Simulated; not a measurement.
Consider the substitution at a C–C bond: `CC(=N)CF` + `[OH][AlH][OH]` → `[OH][AlH][O]CF` + `CC=N`.

Calculated with an electronic-structure code (gas phase, PBE0-D4/def2-TZVP geometries, no zero-point term in ΔE). CCSD(T)/CBS adds triple-zeta CCSD(T) − MP2 to the extrapolated MP2 energy (def2 sets, frozen cores). This one scheme is used for every species. Functionals use def2-TZVPP. HSE06 is defined as in plane-wave codes. Each species was taken in one conformer, which may not be the lowest.

(1) Is it downhill or uphill in electronic energy at CCSD(T)/CBS, and by how much? (Estimate.)

(2) What do these levels give: LDA (SPW92), B97M-V, PBE0-D4, HSE06-D4, ωB97M-V, CAM-B3LYP, MP2/def2-SVP, MP2/def2-TZVPP, SCS-MP2/def2-TZVPP, CCSD/def2-TZVPP, HF/CBS(def2), CCSD/CBS(def2)? (Best estimate.)

Largest T1 diagnostic among the species: 0.013.

Answers

(1) The calculation gave: Uphill: ΔE = +8.1 kcal/mol.

(2) Computed: LDA (SPW92) 8.1, B97M-V 7.1, PBE0-D4 7.1, HSE06-D4 7.1, ωB97M-V 6.9, CAM-B3LYP 5.9, MP2/def2-SVP 5.4, MP2/def2-TZVPP 8.5, SCS-MP2/def2-TZVPP 7.2, CCSD/def2-TZVPP 6.9, HF/CBS(def2) 4.0, CCSD/CBS(def2) 7.9 kcal/mol.

Leaving LDA and LC-ωPBE aside and taking each functional with its dispersion term where it has one, the values, not all of them listed here, spread over 1.9 kcal/mol, from BLYP-D4 to PBE-QIDH. LDA lies +1.5 kcal/mol from PBE without D4. At CCSD(T), def2-SVP lies −4.2 kcal/mol from the extrapolated value and def2-TZVPP −1.0 kcal/mol. In def2-TZVPP, CCSD(T) changes the Hartree–Fock value by +3.2 kcal/mol (the triples alone add +0.2 kcal/mol) and MP2 changes it by +4.6 kcal/mol.

Wall times of runs on species here (6 to 11 atoms): PBE0-D4/def2-TZVPP single point (4 runs), 0.45 to 3.3 s each; LC-wPBE/def2-TZVPP single point (3 runs), 0.45 to 3.3 s each; B97M-V/def2-TZVPP single point (4 runs), 1.1 to 12 s each; PBE0-D4/def2-TZVP vibrational analysis (4 runs), 11 s to 3.1 min each. They ran on 2 to 4 threads of Arm Neoverse V2 or Intel Xeon 6975P-C (where recorded). Some hosts were shared with other jobs. The program was a development build.
